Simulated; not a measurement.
The gradient vanishes at this geometry of Si(CH3)2 (point group C2h).

```xyz
9

Si     0.0000     0.0000     0.0000
C      0.0744     0.0000     1.8769
H     -0.9975     0.0000     2.1211
H      0.5097    -0.9021     2.3046
H      0.5097     0.9021     2.3046
C     -0.0744     0.0000    -1.8769
H      0.9975     0.0000    -2.1211
H     -0.5097    -0.9021    -2.3046
H     -0.5097     0.9021    -2.3046
```
Charge 0, spin multiplicity 1.

Q: A frequency calculation with PBE0/def2-TZVP, restricted follows. What does it show?

A: First-order saddle, 859i cm⁻¹. Harmonic wavenumbers (cm⁻¹): 859i, 136, 154, 529, 626, 727 (the lowest ones). The lowest imaginary mode moves mainly H4, H5, H8, H9, C6. Stepping along it and relaxing lowers the energy by 335.9 kJ/mol: the bonds are kept, in a shape that is bent, 98° (that point against this one: sorted bond angles differing by up to 82°), and the point group is then C2 (minimum).
